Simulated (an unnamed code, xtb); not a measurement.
One start relaxed at several levels (xtb for GFN2-xTB, else the unnamed code in def2-TZVP; the unnamed code runs restricted): CH10Si3 (intended: SMILES C[SiH]([SiH3])[SiH3]), flat 2D drawing with 0.05 A of noise.

```xyz
14

C      1.4796    -0.1250    -0.5597
Si    -0.6149     0.1201     0.1705
Si    -0.1148    -1.5880     1.5535
Si    -1.0610     1.6113    -1.0932
H      1.7789    -0.9197     0.0726
H      1.3698     0.7992    -1.3526
H      2.4232    -0.1013    -0.9640
H     -1.9773     0.0748     0.8016
H      1.2303    -1.6885     1.1137
H     -1.4390    -1.5582     2.0571
H      0.2433    -2.7252     2.4006
H     -2.3670     1.6857    -0.5930
H      0.4056     1.6512    -1.5928
H     -1.3569     2.7636    -2.0141
```
Charge 0, spin multiplicity 1.

Bonds are judged by distance (1.2 times the sum of covalent radii, 1.32 for bridging hydrogen, 1.5 where pieces are held stiffly; atoms across a flat four-ring of two O, N, S or halogen bridges, and doubly bridged s-block atoms, are not joined).

| level | first stationary point | lowering from it (kcal/mol) | final structure | point group | C–Si bonds (Å) | Si–Si bonds (Å) | C–H bonds (Å) | lowest mode (cm⁻¹) | rough cost (core-s, shared machine) |
|---|---|---|---|---|---|---|---|---|---|
| GFN2-xTB | minimum | 0.0 | same bonds | Cs | 1.911 | 2.324 | 1.087 | 26 | - |
| PBE | minimum | 0.0 | same bonds | Cs | 1.897 | 2.352 to 2.353 | 1.099 | 82 | 700 |
| PBE0 | minimum | 0.0 | same bonds | Cs | ___ | ___ | ___ | 84 | 1000 |

### Question
Estimate the withheld PBE0 entries.

### Answer

- PBE0, C–Si bonds (Å): 1.885
- PBE0, Si–Si bonds (Å): 2.344
- PBE0, C–H bonds (Å): 1.092
